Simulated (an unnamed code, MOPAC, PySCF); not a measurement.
Positional isomers: thiophene fluoro+boryl. All species are isolated molecules in the gas phase. One relaxed conformer stands for each flexible species; it need not be the lowest. Strings in code marks are SMILES.

Quantity: electronic energy of isomers of C4H4BFS relative to `Bc1sccc1F`, in kcal/mol. The restricted reference of `Bc1ccsc1F`, `Bc1csc(F)c1`, `Bc1cscc1F` and `Bc1sccc1F` is unstable towards unrestricted orbitals. Semi-empirical values (MOPAC) are differences of heats of formation.

Level 1: B3LYP-D3(BJ)/def2-TZVP // B3LYP-D3(BJ)/def2-SVP (PySCF)
Level 2: PBE-D3(BJ)/def2-TZVP // B3LYP-D3(BJ)/def2-SVP (PySCF)
Level 3: HF/cc-pVTZ // B3LYP-D3(BJ)/def2-SVP (unnamed code)
Level 4: PM6 // B3LYP-D3(BJ)/def2-SVP (MOPAC)

```json
[
 {"species": "`Bc1cscc1F`", "level 1": "4.82", "level 2": "5.18", "level 3": "…", "level 4": "…"},
 {"species": "`Bc1ccsc1F`", "level 1": "7.74", "level 2": "7.76", "level 3": "6.77", "level 4": "2.69"},
 {"species": "`Bc1csc(F)c1`", "level 1": "8.78", "level 2": "…", "level 3": "8.25", "level 4": "4.15"}
]
```

Task: Complete the blanks.

Result: 
- `Bc1cscc1F`, level 3: 3.46
- `Bc1cscc1F`, level 4: 3.74
- `Bc1csc(F)c1`, level 2: 8.82
